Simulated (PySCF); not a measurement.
2,2-difluorooxete (C3H2F2O), SMILES FC1(F)C=CO1. Atoms are numbered in the order given.

```xyz
8

F     -1.1380     0.0227     1.0767
C     -0.3531     0.0635     0.0000
F     -1.1380     0.0227    -1.0767
C      0.8160     1.0304     0.0000
C      1.5813    -0.0672     0.0000
O      0.5816    -1.0402     0.0000
H      0.9330     2.1090     0.0000
H      2.6329    -0.3556     0.0000
```
Charge 0, spin multiplicity 1.

The structure is a stationary point at B3LYP-D3(BJ)/def2-SVP.

Computed with M06-2X/def2-TZVP run with PySCF.

Symmetry labels are those of the subgroup Cs that the program uses (full group Cs).

Computed valence orbital energies around the gap with their symmetry:
```tsv
orbital	symmetry	energy (eV)
HOMO−7	A'	-16.04
HOMO−6	A"	-15.10
HOMO−5	A"	-14.44
HOMO−4	A'	-14.07
HOMO−3	A"	-13.29
HOMO−2	A'	-12.97
HOMO−1	A'	-11.78
HOMO	A"	-8.86
LUMO	A"	0.23
LUMO+1	A'	2.39
LUMO+2	A'	2.83
LUMO+3	A'	3.14
```
